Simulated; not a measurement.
`[AlH2][SiH2][SiH2][SiH3]` + NH₃ → `N[SiH3]` + `[AlH2][SiH2][SiH3]` at 400 K and 1 bar (cleavage of the Si–Si bond).

Program: an electronic-structure code. Geometries: PBE0-D4/def2-TZVP. ΔE: electronic, gas phase. CCSD(T)/CBS is the MP2 limit (def2-TZVPP, def2-QZVPP) plus CCSD(T) − MP2 in def2-TZVPP, frozen cores. This one scheme is used for every species. Each species was taken in one conformer, which may not be the lowest. Close contacts that the SMILES don't draw, and that count in the energies: H···Al 2.01 Å in `[AlH2][SiH2][SiH2][SiH3]`.

| species | CCSD(T)/CBS energy (Eh) | H − E (kJ/mol) | S (J/(mol·K)) |
| --- | --- | --- | --- |
| `[AlH2][SiH2][SiH2][SiH3]` | -1114.63456 | 234.9 | 441.2 |
| NH₃ | -56.50880 | 104.2 | 203.1 |
| `N[SiH3]` | -346.80422 | 153.0 | 285.3 |
| `[AlH2][SiH2][SiH3]` | -824.34741 | 178.8 | 397.3 |

H − E and S are ideal-gas, rigid-rotor, harmonic terms from PBE0-D4/def2-TZVP, for one conformer and one mirror image of each species. 1 Eh = 2625.50 kJ/mol, R = 8.31446 J/(mol·K).

**Question.** By hand: ΔE, ΔH, ΔS and ΔG.

**Answer.** ΔE = (-346.80422) + (-824.34741) − (-1114.63456) − (-56.50880) = -0.00827 Eh = -21.7 kJ/mol. Δ(H − E) = 153.0 + 178.8 − 234.9 − 104.2 = -7.3, so ΔH = -29.0 kJ/mol. ΔS = 285.3 + 397.3 − 441.2 − 203.1 = 38.3 J/(mol·K). ΔG = -29.0 − 400 × (38.3)/1000 = -44.3 kJ/mol.

**Question.** By hand: the equilibrium constant, and the temperature at which ΔG would vanish if ΔH and ΔS stayed fixed.

**Answer.** log₁₀ K = −ΔG/(RT ln 10) = 5.8. ΔH and −TΔS have one sign here, so there is no such temperature.

TΔS isn't small against ΔH here. A doubt of 5 kJ/mol in ΔE shifts log₁₀ K by 0.7 here. Other conformers and mirror images would add mixing entropy, several J/(mol·K) or more a flexible species. Modes under 60 cm⁻¹, often nearly free rotors, make the harmonic entropy too high. These are equilibria of isolated gas molecules and say nothing of rates. Largest T1 diagnostic: 0.014 (customary marks: 0.02 for closed shells, 0.045 for open ones).

Wall times of runs on species here (4 to 13 atoms): PBE0-D4/def2-TZVPP single point (4 runs), 0.46 to 5.5 s each; PBE0-D4/def2-TZVP relaxation (4 runs), 2.4 to 31 s each; CCSD(T)/def2-TZVPP single point (4 runs), 1.6 s to 2.7 min each; MP2/def2-QZVPP single point (2 runs), 20 to 34 s each; CCSD(T)/def2-QZVPP single point (2 runs), 10 to 49 s each; PBE0-D4/def2-TZVP vibrational analysis (4 runs), 7.5 s to 4 min each. They ran on 2 to 4 threads of various AMD EPYC, Arm Neoverse and Intel Xeon processors. The hosts were shared, so the times are rough. The program was a development build.
